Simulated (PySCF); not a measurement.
PBE against PBE0 for molecules with a metal or metalloid centre: HOMO–LUMO gap of the Kohn–Sham levels.

Values in eV, from PySCF. Where two bases are given, the first is that of PBE. PBE0 is a level with its own limits.

| system | basis | PBE | PBE0 | PBE − PBE0 |
|---|---|---|---|---|
| Si(F)2(Me)(Ph) singlet | def2-SVP | 4.95 | 6.84 | -1.89 |
| Ga(H)2(nBu) singlet | def2-TZVP | 4.04 | 6.02 | -1.98 |
| B(F)(nPr)2 singlet | def2-SVP | 5.61 | 8.09 | -2.49 |
| Ga(H)2(OSiMe3) singlet | def2-SVP | 4.29 | 6.47 | -2.18 |
| B(H)2(Vi) singlet | def2-TZVP | 4.34 | 6.36 | -2.02 |
| Ge(OH)3(nPr) singlet | def2-SVP | 6.18 | 8.65 | -2.47 |
| Zn(Cl)(Me) singlet | def2-TZVP | 5.93 | 8.07 | -2.14 |
| C[Si](C)([O][GeH3])O[SiH2]N singlet | def2-SVP | 5.78 | 8.13 | -2.35 |
| Ge(F)(Br)2(Et) singlet | def2-TZVP | 5.04 | 7.28 | -2.24 |
| Sn(H)2(Me)(Vi) singlet | def2-TZVP | 5.42 | 7.54 | -2.13 |
| Bi(Me)2(Et) singlet | def2-TZVP | 4.89 | 6.57 | -1.68 |
| Ge(Cl)(Me)2(Et) singlet | def2-SVP | 6.83 | 9.07 | -2.25 |
| Be(I)(GeH3) singlet | def2-TZVP | 4.83 | 6.72 | -1.89 |
| In(Br)(Me)(Vi) singlet | def2-TZVP | 3.79 | 5.78 | -1.99 |
| Sn(F)(Cl)(Br)2 singlet | def2-TZVP | 3.51 | 5.67 | -2.16 |
| Ga(I)(Me)2 singlet | def2-TZVP | 4.08 | 5.98 | -1.89 |
| Ga(F)(Vi)2 singlet | def2-TZVP | 4.21 | 6.41 | -2.19 |
| In(OH)2(OtBu) singlet | def2-SVP | 3.69 | 6.15 | -2.46 |
| Si(F)(Et)2(Vi) singlet | def2-SVP | 5.13 | 7.37 | -2.24 |
| CB(C)[SiH2][SiH](F)F singlet | def2-TZVP | 3.96 | 6.04 | -2.08 |
| Si(H)(Et)2(NH2) singlet | def2-SVP | 5.98 | 8.33 | -2.35 |
| Si(H)(Me)2(Ph) singlet | def2-SVP | 4.96 | 6.86 | -1.89 |
| Si(H)2(OMe)(OSiMe3) singlet | def2-SVP | 6.90 | 9.19 | -2.30 |
| F[SiH](F)c1ccc([SiH](Cl)Cl)cc1 singlet | def2-SVP | 4.56 | 6.38 | -1.82 |

The mean difference from PBE0 is -2.13 eV (median -2.15) and the mean absolute one 2.13 eV (median 2.15); PBE lies above in 0 and below in 24 of 24 cases. It is closest for Bi(Me)2(Et) singlet (-1.68), F[SiH](F)c1ccc([SiH](Cl)Cl)cc1 singlet (-1.82), Be(I)(GeH3) singlet (-1.89) and furthest off for B(F)(nPr)2 singlet (-2.49), Ge(OH)3(nPr) singlet (-2.47), In(OH)2(OtBu) singlet (-2.46).
